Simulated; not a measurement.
A geometry relaxed with PBE-D3(BJ)/def2-TZVP, charge 0, multiplicity 2:

```xyz
4

O      1.3365    -0.4319    -0.0045
C      0.5470     0.4620     0.0088
O     -0.7830     0.4542     0.0060
H     -1.1005    -0.4843    -0.0103
```

### Question
Write the SMILES and the bond lengths and angles.

### Answer
`O=[C]O`
Bonds (Å): O1–C2 1.193, C2–O3 1.330, O3–H4 0.991. Angles (°): O1–C2–O3 131.1, C2–O3–H4 109.0.
